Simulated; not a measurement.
Starting geometry of a relaxation: Ge2Se3, start arrangement: trapezoid, atoms in the order Se-Ge-Se-Ge-Se.

```xyz
5

Se    -2.4083    -0.8381     0.0000
Ge    -1.2041     1.2571     0.0000
Se     0.0000    -0.8381     0.0000
Ge     1.2041     1.2571     0.0000
Se     2.4083    -0.8381     0.0000
```
Charge 0, spin multiplicity 1.

**Question.** Where does a relaxation with B3LYP (VWN5)-D3(BJ)/def2-TZVP, restricted take it?

**Answer.** After 8 energy evaluations the energy has fallen by 246.2 kJ/mol and the atoms rearrange to a network that is planar, 6 bonds (2 Ge with 2 neighbours, 2 Se with 2 neighbours, 1 Se with 4 neighbours). Against the start: No longer counted as bonds: Ge2–Ge4 (2.41 → 3.47 Å). The end point (C2v): saddle of order 2, 99i, 56i cm⁻¹. The lowest imaginary mode moves mainly Se3. The symmetry of the start probably held the run here.
Displaced along the imaginary mode, the structure relaxes by a further 15.80 kJ/mol and now it ends as a complex of GeSe2 + GeSe (closest contact Ge2···Se3 3.3 Å). No longer counted as bonds: Se1–Se3 (2.84 → 3.71 Å), Ge2–Se3 (2.61 → 3.29 Å). The end point (Cs): not proven a minimum (small imaginary modes left: 30i cm⁻¹).

Final geometry:
```xyz
5

Se    -3.1930    -0.6479     0.0000
Ge    -2.0453     1.1885     0.0000
Se     0.5066    -0.8852     0.0000
Ge     1.7362     1.1706     0.0000
Se     2.9864    -0.8261     0.0000
```

Another start of this set ends 110.0 kJ/mol lower at this level ([Ge]1[Se][Ge]2=[Se@@]1[Se]2; C1). The multiplicity was held at 1; other spin states were not compared, and one may lie lower. Bonds are judged by distance (1.2 times the sum of covalent radii, 1.32 for bridging hydrogen, 1.5 where pieces are held stiffly; atoms across a flat four-ring of two O, N, S or halogen bridges, and doubly bridged s-block atoms, are not joined).
